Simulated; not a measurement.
Coupled-cluster diagnostics for GeC5.

Geometry of the singlet (PBE-D4/def2-SVP):

Cartesian coordinates in Å:
```
Ge 1.505 2.416 -2.359
C -0.836 -1.334 1.296
C -0.302 -0.486 0.460
C -1.362 -2.174 2.156
C 0.232 0.365 -0.366
C 0.763 1.213 -1.187
```

Correlated methods freeze 14 core orbitals; core or outer-core shells of Ge are correlated, in sets that lack core-valence functions. The geometry of the singlet was relaxed on an unsound state (an occupied level 0.25 eV above an empty one). At PBE0-D4/def2-TZVP a triplet of charge 0 lies 0.58 eV below the restricted singlet at the same geometry. The structure comes from a short search, and lower isomers may exist.

**Question.** Estimate the CCSD(T) correlation energy, the shares of MP2 and (T), T1 and the reference's ⟨S²⟩ for: charge 0, singlet, own geometry in def2-TZVPP; and the rough time on 4 threads of Arm Neoverse V1 on a shared host.

**Answer.** 
```
                          state       basis  correlation (eV)  MP2 share (%)  (T) share (%)     T1  ⟨S²⟩ (pure)  wall time                                    remarks
charge 0, singlet, own geometry  def2-TZVPP           -27.496           93.0            6.7  0.022  0.00 (0.00)      4 min  large T1 (0.022), restricted SCF unstable
```
Customary marks for T1 are 0.02 (closed shells), 0.045 (open shells) and about 0.05 (3d metals). T1 exceeds 0.02 in 1 of 1 rows and 0.045 in 0; the higher it lies, the less the single-reference result can be trusted.
